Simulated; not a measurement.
Total energies of CH5BSSn.

Z-matrix (Å, degrees):
```
Sn
B 1 2.571
C 1 2.365 2 34.7
S 1 2.744 2 41.2 3 129.5
H 1 1.770 2 72.5 3 -128.5
H 2 1.190 1 118.6 3 121.8
H 3 1.089 1 96.1 2 121.6
H 3 1.087 1 116.7 2 -119.0
H 4 1.345 1 87.1 2 -101.2
```

Total charge 0; spin multiplicity 1. Correlated methods include outer-core shells of Sn, which these sets cover unevenly. Sn: def2 effective core potential. The bonds changed during the relaxation, so this is another structure than the one it started from. Geometry: relaxed with PBE0-D4/def2-TZVP. It is one conformer, not always the lowest. Basis def2-TZVPP, the Gaussian-basis code of the program.

RPA on PBE orbitals: Hartree–Fock energy of these orbitals -676.33585 Eh, correlation -1.24810 Eh (frozen core).

| functional | energy without D4 (Eh) | D4 term (kJ/mol) |
| --- | --- | --- |
| LDA (SPW92) | -676.13535 | – |
| PBE | -678.24104 | -24.7 |
| revPBE | -678.47067 | -68.4 |
| r2SCAN | -678.52608 | -5.3 |
| r2SCANh | -678.51010 | -5.8 |
| r2SCAN0 | -678.48724 | -6.5 |
| HSE06 (plane-wave form) | -678.28107 | -19.6 |
| BHLYP | -678.39649 | -35.0 |
| CAM-B3LYP | -678.45829 | -21.4 |
| LC-ωPBE | -678.37503 | – |
| ωB97X-V | -678.41284 | – |
| ωB97M-V | -678.40247 | – |
| B2PLYP | -678.11047 | – |
| PBE-QIDH | -678.00020 | – |

Question: Give the same for BLYP, B97M-V, PBE0, B3LYP. (Estimate.)

Answer: the program gave:
```csv
functional,energy without D4 (Eh),D4 term (kJ/mol)
BLYP,-678.41880,-54.3
B97M-V,-678.42694,–
PBE0,-678.29444,-20.8
B3LYP,-678.61315,-40.8
```

B3LYP takes the VWN-RPA correlation (the form of Gaussian; ORCA's B3LYP/G). HSE06 is the plane-wave form, built on full-range PBE exchange. The double hybrids freeze the cores in their second-order part.

LC-ωPBE has ω = 0.4 bohr⁻¹.

Wall times of runs on this molecule (9 atoms): LC-wPBE/def2-TZVPP single point, 2.8 s; PBE0-D4/def2-TZVPP single point, 3.2 s; wB97X-V/def2-TZVPP single point, 8.5 s; wB97M-V/def2-TZVPP single point, 12 s; PBE0-D4/def2-TZVP relaxation, 34 s; PBE0-D4/def2-TZVP vibrational analysis, 2.1 min. They ran on 4 threads of Arm Neoverse V1. The hosts were shared with other jobs. The program was a development build.
